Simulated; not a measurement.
Zr I, 40 electrons, occupied as [Kr] 4d2 5d2 (not the ground configuration).

All-electron calculation, Dirac Kohn-Sham, PBE, spin-unpolarised, spherical densities, finite nucleus; open shells fill j = l - 1/2 first; Fermi nuclear charge, rms radius 4.2694 fm. Program: a radial shooting solver on a logarithmic mesh with Libxc functionals.

Energy parts (hartree):
part                       energy
total                 -3598.46253
kinetic                3718.64525
electron-nucleus      -8675.24406
Hartree                1472.06229
exchange-correlation   -113.92602

Orbitals (lengths in bohr, moments of r in powers of bohr):
orbital  occ.  eigenvalue (hartree)   <1/r>  small-component weight
1s1/2       2             -654.9961   41.26                2.12e-02
2s1/2       2             -90.94206   9.341                4.31e-03
2p1/2       2             -83.26819   9.315                4.31e-03
2p3/2       4             -80.11288   8.912                4.18e-03
3s1/2       2             -15.10284   3.161                1.12e-03
3p1/2       2             -12.24581   3.055                1.07e-03
3p3/2       4             -11.74351   2.959                1.03e-03
3d3/2       4              -6.70712   2.755                9.16e-04
3d5/2       6              -6.61537   2.730                9.06e-04
4s1/2       2              -2.23837   1.119                2.35e-04
4p1/2       2              -1.47334  0.9966                1.92e-04
4p3/2       4              -1.40814  0.9704                1.85e-04
4d3/2       2              -0.34966  0.6515                9.01e-05
4d5/2       0              -0.34411  0.6457                8.87e-05
5d3/2       2              -0.04409  0.1609                7.78e-06
5d5/2       0              -0.04374  0.1604                7.76e-06

The highest occupied level is 5d3/2 at -1.200 eV. The configuration is held as typed, so some empty levels lie below it. The density falls to 0.001 e/bohr^3 at r = 3.95 bohr. Summed over all electrons, <r^2> = 169.5 bohr^2, which gives a Langevin (diamagnetic) susceptibility term of -134 x 10^-6 cm^3/mol.

Run time: the calculation behind this took 0.14 s of wall time on one thread (processor not recorded).
